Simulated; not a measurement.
Po II, 83 electrons, occupied as [Hg] 6p3 (the NIST ground configuration). All-electron calculation, Dirac Kohn-Sham, Wu-Cohen GGA, spin-unpolarised, spherical densities, finite nucleus; open shells are shared between the two j in proportion to 2j + 1; Fermi nuclear charge, rms radius 5.5628 fm. Program: a radial shooting solver on a logarithmic mesh with Libxc functionals.

Normalised radial functions P(r) = r R(r) (large component), r in bohr:

r           5d3/2    6p3/2
0.00128    0.0001   0.0010
0.001491   0.0001   0.0013
0.001735   0.0001   0.0017
0.00202    0.0002   0.0022
0.002352   0.0002   0.0030
0.002738   0.0003   0.0039
0.003187   0.0005   0.0051
0.003711   0.0007   0.0066
0.00432    0.0010   0.0086
0.005029   0.0014   0.0112
0.005854   0.0020   0.0144
0.00687    0.0030   0.0187
0.007998   0.0043   0.0238
0.009311   0.0062   0.0299
0.01084    0.0090   0.0373
0.01262    0.0129   0.0460
0.01469    0.0185   0.0560
0.0171     0.0263   0.0669
0.01991    0.0371   0.0783
0.02318    0.0518   0.0893
0.02698    0.0715   0.0987
0.03141    0.0973   0.1047
0.03657    0.1299   0.1052
0.04257    0.1697   0.0977
0.04956    0.2160   0.0801
0.0577     0.2662   0.0511
0.06717    0.3154   0.0110
0.07819    0.3560  -0.0369
0.09103    0.3771  -0.0860
0.106      0.3662  -0.1266
0.1234     0.3112  -0.1467
0.1436     0.2046  -0.1357
0.1672     0.0486  -0.0883
0.1946    -0.1409  -0.0089
0.2266    -0.3327   0.0857
0.2638    -0.4841   0.1689
0.3071    -0.5504   0.2105
0.3575    -0.4987   0.1885
0.4162    -0.3205   0.0991
0.4845    -0.0380  -0.0385
0.5641     0.2999  -0.1859
0.6567     0.6295  -0.2966
0.7645     0.8889  -0.3312
0.8971     1.0390  -0.2646
1.044      1.0512  -0.1118
1.216      0.9548   0.0962
1.415      0.7878   0.3166
1.648      0.5937   0.5079
1.918      0.4087   0.6394
2.233      0.2561   0.6954
2.6        0.1449   0.6759
3.027      0.0731   0.5934
3.523      0.0323   0.4702
4.102      0.0123   0.3362
4.775      0.0039   0.2176
5.559      0.0010   0.1259
6.472      0.0002   0.0636
7.534      0.0000   0.0274
8.771      0.0000   0.0099

5d3/2: eigenvalue -43.642 eV, 2 radial nodes at r = 0.174, 0.493 bohr, <r> = 1.15 bohr, 90 % of the charge inside 1.72 bohr. 6p3/2: eigenvalue -12.267 eV, 4 radial nodes at r = 0.0697, 0.198, 0.466, 1.14 bohr, <r> = 2.70 bohr, 90 % of the charge inside 3.97 bohr.

Timing: the calculation behind this took 0.13 s on one thread (processor not recorded).
